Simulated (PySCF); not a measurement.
Species: C2H4BrGeN3.
InChI=1S/C2H4BrGeN3/c3-2-1-7(4)6-5-2/h1H,4H3

The closed-shell ground state was solved at several levels (PySCF, density fitting, gas phase). Geometry: GFN2-xTB; no solvent, vibrations or thermal averaging. The calculation is non-relativistic and has no spin–orbit coupling, an omission that weighs most on bromine and germanium.

| level | basis functions | total energy (Eh) | HOMO (eV) | LUMO (eV) | gap (eV) | dipole (D) |
| --- | --- | --- | --- | --- | --- | --- |
| B3LYP/pcJ-1 (pcSseg-1 on Br, pcSseg-1 on Ge) | 257 | -4893.5728 | -6.96 | -0.64 | 6.32 | 5.09 |
| PBE0/pcSseg-1 | 187 | -4892.6273 | -7.22 | -0.44 | 6.78 | 5.19 |

Task: Estimate the row for wB97X-D/def2-SVPD, a basis of 211 functions; the other rows only guide the guess.

Result: Total energy -4893.2814 Eh, HOMO -9.06 eV, LUMO 1.21 eV, gap 10.27 eV, dipole 5.26 D.

Task: Over all these levels, which gives the widest orbital gap and which the narrowest?

Result: wB97X-D/def2-SVPD (range-separated hybrid) has the widest, 10.27 eV, and B3LYP/pcJ-1 (pcSseg-1 on Br, pcSseg-1 on Ge) (global hybrid, 20 % exact exchange) the narrowest, 6.32 eV. Functional and basis both differ between the two, so the spread mixes both effects.

Task: How far do the dipole and the HOMO energy spread over the levels?

Result: The dipole runs from 5.09 to 5.26 D (mean 5.18 D) and the HOMO from -9.06 to -6.96 eV.

The pairwise dispersion term of wB97X-D wasn't added to the energies; at a given geometry it leaves orbitals and properties as they are.

Timing: 3 timed runs behind this (inputs of 11 atoms) needed 29 s to 1.9 min of wall time each, on one thread (processor not recorded). Of these: PBE0/pcSseg-1 NMR shielding, 29 s; TDDFT wB97X-D/def2-SVPD, 1.8 min. Each time covers all that its run computed.
